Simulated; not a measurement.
Total energies of (Et2Al-mu-PSiH3)2 (C₈H₃₂Al₂P₂Si₄) from the program at HSE06-D4/def2-TZVP, gas phase (1 Eh = 27.2114 eV = 2625.5 kJ/mol). The reference geometry is relaxed at PBE-D4/def2-SVP.

| state | geometry | energy (Eh) |
| --- | --- | --- |
| charge 0 singlet | reference | -2648.55743 |
| charge 1 doublet | reference | -2648.26860 |
| free Al atom (doublet) | – | -242.24298 |
| free C atom (triplet) | – | -37.80300 |
| free P atom (quartet) | – | -341.12811 |
| free Si atom (triplet) | – | -289.24294 |
| free H atom (doublet) | – | -0.50075 |

HSE06 is defined as in plane-wave codes, on full-range PBE exchange. Single mean-field runs in def2-TZVP are fitted with def2-universal-jkfit.

Task: Work out the vertical ionisation energy to the doublet.

Result: E(charge 1 doublet) − E(charge 0 singlet) = -2648.26860 − (-2648.55743) = 0.28883 Eh = 7.86 eV. For comparison, −ε of the highest occupied level is 6.31 eV at this level, 1.55 eV less.

Task: What is the binding energy per atom against free atoms?

Result: Atoms: 2 × (-242.24298) + 8 × (-37.80300) + 2 × (-341.12811) + 4 × (-289.24294) + 32 × (-0.50075) = -2642.16194 Eh. Binding: -2642.16194 − (-2648.55743) = 6.39549 Eh = 174.03 eV, or 3.63 eV for each of 48 atoms (no zero-point energy, no counterpoise term).

Cost: of two timed runs behind this (inputs of 48 atoms), the shorter took 10 s of wall time and the longer 13 s, on one NVIDIA H100 GPU, with 2 threads of AMD EPYC 7R13. Launch command: `dft run in.yaml --threads 2 --pin off --events-out ev --progress --plain --max-ram 32768MiB --backend cuda --devices 0, --max-vram 18GiB`. The hosts and some GPUs were shared with other jobs. The program was a development build.
